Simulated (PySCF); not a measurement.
Calculation: TPSSh-D3(BJ)/def2-TZVP // BP86-D3(BJ)/def2-SVP (PySCF). Gas-phase values, no solvent. 

Reference species: [Mo(CO)5(N2)] (neutral, multiplicity 1).

```yaml
dipole_moment: 1.17 D
LUMO: -2.68 eV
HOMO: -6.66 eV
```

Changed species: [Mo(CO)5(CS)] (L = CS; the reference has L = N2).

Question: What does the change do to the dipole moment, LUMO and HOMO?

Answer: the dipole moment decreases by 0.71 D, to 0.46 D; the LUMO decreases by 0.25 eV, to -2.93 eV; the HOMO rises by 0.03 eV, to -6.63 eV.
